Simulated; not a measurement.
The californium ion Cf3+, configuration [Rn] 5f8.5 7s0.5 (fractional occupations, a model configuration).

Method: Dirac Kohn-Sham, BLYP, spin-unpolarised, spherical densities, point nucleus; open shells are shared between the two j in proportion to 2j + 1; computed with a radial shooting solver on a logarithmic mesh with Libxc functionals.

Energy parts (hartree):
| part | energy |
|---|---|
| total | -33108.8147 |
| kinetic | 42298.9211 |
| electron-nucleus | -86981.1595 |
| Hartree | 12113.5376 |
| exchange-correlation | -540.1140 |

Orbitals (lengths in bohr, moments of r in powers of bohr; <r^-3> diverges for s and p1/2; r(max) is where P^2 peaks):
\begin{tabular}{lrrrrrr}
orbital & occ. & eigenvalue (hartree) & <r^4> & <r^-3> & <r> & r(max) \\ \hline
1s1/2 & 2 & -4979.442 & 1.380e-07 & - & 0.01237 & 0.007182 \\
2s1/2 & 2 & -953.9078 & 0.00001811 & - & 0.05106 & 0.04388 \\
2p1/2 & 2 & -921.2208 & 0.00001017 & - & 0.04098 & 0.03073 \\
2p3/2 & 4 & -727.3872 & 0.00002157 & 44570 & 0.05209 & 0.04050 \\
3s1/2 & 2 & -246.4366 & 0.0006438 & - & 0.1334 & 0.1244 \\
3p1/2 & 2 & -231.6685 & 0.0005404 & - & 0.1249 & 0.1147 \\
3p3/2 & 4 & -186.2600 & 0.0009325 & 11370 & 0.1448 & 0.1340 \\
3d3/2 & 4 & -163.6536 & 0.0005801 & 2037 & 0.1244 & 0.1025 \\
3d5/2 & 6 & -154.8109 & 0.0006749 & 1506 & 0.1301 & 0.1075 \\
4s1/2 & 2 & -65.91845 & 0.01266 & - & 0.2884 & 0.2760 \\
4p1/2 & 2 & -59.16094 & 0.01271 & - & 0.2858 & 0.2715 \\
4p3/2 & 4 & -46.94720 & 0.02066 & 3107 & 0.3240 & 0.3081 \\
4d3/2 & 4 & -36.43932 & 0.02087 & 529.7 & 0.3183 & 0.2949 \\
4d5/2 & 6 & -34.25152 & 0.02375 & 380.3 & 0.3293 & 0.3050 \\
4f5/2 & 6 & -20.40732 & 0.02274 & 97.59 & 0.3132 & 0.2556 \\
4f7/2 & 8 & -19.80768 & 0.02418 & 90.53 & 0.3185 & 0.2600 \\
5s1/2 & 2 & -15.95303 & 0.2104 & - & 0.5890 & 0.5640 \\
5p1/2 & 2 & -13.20984 & 0.2456 & - & 0.6083 & 0.5768 \\
5p3/2 & 4 & -10.09651 & 0.4034 & 788.0 & 0.6887 & 0.6501 \\
5d3/2 & 4 & -6.11971 & 0.6299 & 114.6 & 0.7557 & 0.6908 \\
5d5/2 & 6 & -5.65581 & 0.7280 & 80.83 & 0.7831 & 0.7139 \\
6s1/2 & 2 & -3.19701 & 4.797 & - & 1.282 & 1.179 \\
6p1/2 & 2 & -2.36718 & 7.420 & - & 1.416 & 1.275 \\
6p3/2 & 4 & -1.84279 & 13.73 & 125.9 & 1.650 & 1.473 \\
5f5/2 & 3.64286 & -1.34175 & 4.072 & 11.25 & 1.094 & 0.8544 \\
5f7/2 & 4.85714 & -1.27602 & 4.598 & 10.15 & 1.124 & 0.8713 \\
7s1/2 & 0.5 & -0.92258 & 134.5 & - & 2.975 & 2.740 \\
\end{tabular}

The highest occupied level is 7s1/2 at -25.105 eV. The density falls to 0.001 e/bohr^3 at r = 3.75 bohr.

Cost: the calculation behind this took 0.21 s on one thread (processor not recorded).
